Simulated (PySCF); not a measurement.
How a change of structure moves an absorption spectrum

Method used: TDDFT CAM-B3LYP/def2-SVPD, vertical, gas phase, core orbitals frozen in the response (PySCF 2.14.0, density-fitted response routines). Geometries: GFN2-xTB; one conformer of each isolated species. Triplets are in the Tamm–Dancoff approximation. 'Strongest' means the level of largest summed f among the lowest 8 singlets; it needn't be the same kind of state in each.

Parent: `FCO[C@@H]1CC[C@H]1F`, with lowest singlet excitation energy 8.04 eV, S1–T1 gap 0.26 eV, mean static polarisability 63.3 au, HOMO–LUMO gap 11.06 eV, energy of the strongest computed level 8.48 eV, LUMO energy 1.39 eV. Its spectrum: 8.04 eV (f 0.007); 8.26 eV (f 0.003); 8.48 eV (f 0.037); 8.75 eV (f 0.010); 8.85 eV (f 0.006).

(1) Order the derivatives by their lowest singlet excitation, lowest first, with the shift from the parent.
A. C replaced by Si: `FCO[C@@H]1[SiH2]C[C@H]1F`
B. C-C bond made double: `FCO[C@@H]1C=C[C@H]1F`
C. CH2 replaced by C=O: `O=C1C[C@@H](F)[C@H]1OCF`

(1) C (shift -4.06 eV), B (shift -1.26 eV), A (shift -0.83 eV).

```csv
change,SMILES,Δ S1 (eV),Δ S1−T1 (eV),Δ α (au),Δ gap (eV),Δ strongest (eV),Δ LUMO (eV)
C replaced by Si,FCO[C@@H]1[SiH2]C[C@H]1F,-0.83,+0.47,+14.3,-0.63,-1.14,-0.65
CH2 replaced by C=O,O=C1C[C@@H](F)[C@H]1OCF,-4.06,+0.27,+1.8,-2.47,-0.55,-1.83
C-C bond made double,FCO[C@@H]1C=C[C@H]1F,-1.26,+2.08,-1.3,-0.85,-1.36,-0.89
```

S1 falls most with CH2 replaced by C=O (-4.06 eV); all changes lower it. S1 is simply the lowest singlet of each species and needn't be the same kind of state throughout.

Without π bonds the low states are Rydberg-like; a valence basis with one diffuse set may place them up to an eV too high.

Cost: 4 timed runs behind this (TDDFT CAM-B3LYP/def2-SVPD; inputs of 14 to 16 atoms) took 87 s to 2.6 min of wall time each, on one thread of Arm Neoverse N1 or Intel Xeon at 2.5 GHz. The hosts were shared with other jobs.
